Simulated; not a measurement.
Exchange energies: the exact (Fock) value of the Kohn-Sham orbitals and density-functional approximations, in hartree. Species: Mt4+ [Rn] 5f14 6d5; Mc [Rn] 5f14 6d10 7s2 7p3; Hf26+ [Kr] 4d10; Sr+ [Kr] 5s1; Nb39+ [He]. All-electron calculation, non-relativistic Kohn-Sham, PBE, spin-polarised, spherical densities, point nucleus. Program: a radial shooting solver on a logarithmic mesh with Libxc functionals. Every spin shell is full or empty, so the densities are truly spherical. Functionals are evaluated on that one density, not self-consistently.

functional,Mt4+,Mc,Hf26+,Sr+,Nb39+
exact,-568.731,-620.459,-257.090,-101.776,-25.3902
LDA,-549.79,-600.25,-245.44,-96.244,-21.782
PBE,-566.71,-618.22,-255.91,-101.34,-24.868
PBEsol,-559.58,-610.62,-251.60,-99.238,-23.789
revPBE,-567.09,-618.60,-256.29,-101.52,-25.240
AM05,-550.65,-601.10,-246.31,-96.675,-22.597
SOGGA,-559.54,-610.59,-251.56,-99.221,-23.732
EV93,-565.31,-616.55,-256.18,-101.69,-26.340
SCAN,-568.45,-619.99,-257.26,-102.02,-25.395
TASK,-559.55,-610.47,-252.02,-99.317,-25.395

Time and hardware: 5 timed runs behind this needed 0.1 to 0.66 s of wall time each (median 0.36 s), on one thread (processor not recorded).
